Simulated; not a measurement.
Species: neutral erbium. Configuration: [Xe] 4f12 6s1 5d1 (not the ground configuration).

Method: scalar-relativistic Kohn-Sham, r2SCAN, spin-polarised, spherical densities, finite nucleus; open shells are filled with parallel spins first (spin-orbit coupling, left out, can overturn this in heavy ions); meta-GGA in the generalised Kohn-Sham scheme; Fermi nuclear charge, rms radius 5.2516 fm; computed with a radial shooting solver on a logarithmic mesh with Libxc functionals.

Energy parts (Ry):
| part | energy |
|---|---|
| total | -26172.6303 |
| kinetic | 28371.6645 |
| electron-nucleus | -64234.5477 |
| Hartree | 10246.6023 |
| exchange-correlation | -556.3495 |

Orbitals (lengths in bohr, moments of r in powers of bohr; <r^-3> diverges for s and p1/2):
1s up: occ. 1; eigenvalue (Ry) -4222.022; <r> 0.02037
1s down: occ. 1; eigenvalue (Ry) -4222.021; <r> 0.02037
2s up: occ. 1; eigenvalue (Ry) -710.9441; <r> 0.08644
2s down: occ. 1; eigenvalue (Ry) -710.9423; <r> 0.08644
2p up: occ. 3; eigenvalue (Ry) -628.5726; <r^-3> 14320; <r> 0.07673
2p down: occ. 3; eigenvalue (Ry) -628.5709; <r^-3> 14320; <r> 0.07672
3s up: occ. 1; eigenvalue (Ry) -159.9259; <r> 0.2251
3s down: occ. 1; eigenvalue (Ry) -159.8452; <r> 0.2250
3p up: occ. 3; eigenvalue (Ry) -134.7423; <r^-3> 3095; <r> 0.2243
3p down: occ. 3; eigenvalue (Ry) -134.6613; <r^-3> 3098; <r> 0.2243
3d up: occ. 5; eigenvalue (Ry) -103.1871; <r^-3> 409.1; <r> 0.2039
3d down: occ. 5; eigenvalue (Ry) -103.1243; <r^-3> 409.5; <r> 0.2038
4s up: occ. 1; eigenvalue (Ry) -31.91353; <r> 0.5083
4s down: occ. 1; eigenvalue (Ry) -31.74089; <r> 0.5084
4p up: occ. 3; eigenvalue (Ry) -23.59245; <r^-3> 692.9; <r> 0.5390
4p down: occ. 3; eigenvalue (Ry) -23.42104; <r^-3> 692.2; <r> 0.5391
4d up: occ. 5; eigenvalue (Ry) -12.39632; <r^-3> 77.23; <r> 0.5838
4d down: occ. 5; eigenvalue (Ry) -12.22492; <r^-3> 77.10; <r> 0.5841
5s up: occ. 1; eigenvalue (Ry) -3.90000; <r> 1.255
5s down: occ. 1; eigenvalue (Ry) -3.81141; <r> 1.262
5p up: occ. 3; eigenvalue (Ry) -1.98464; <r^-3> 84.69; <r> 1.498
5p down: occ. 3; eigenvalue (Ry) -1.91190; <r^-3> 83.42; <r> 1.498
6s up: occ. 1; eigenvalue (Ry) -0.31466; <r> 4.065
4f up: occ. 7; eigenvalue (Ry) -0.23444; <r^-3> 10.63; <r> 0.8258
6s down: occ. 0; eigenvalue (Ry) -0.15927; <r> 4.309
6p up: occ. 0; eigenvalue (Ry) -0.10250; <r^-3> 4.135; <r> 5.660
4f down: occ. 5; eigenvalue (Ry) -0.07818; <r^-3> 10.45; <r> 0.8433
5d up: occ. 1; eigenvalue (Ry) -0.06723; <r^-3> 1.686; <r> 3.873

The highest occupied level is 5d up at -0.915 eV. The configuration is held as typed, so some empty levels lie below it. The electron density at the nucleus is 9.193e+05 e/bohr^3 (large components only). Spin moment in Bohr magnetons: 4. Summed over all electrons, <r^2> = 76.95 bohr^2, which gives a Langevin (diamagnetic) susceptibility term of -60.9 x 10^-6 cm^3/mol.

The calculation behind this took 0.38 s on one thread (processor not recorded).
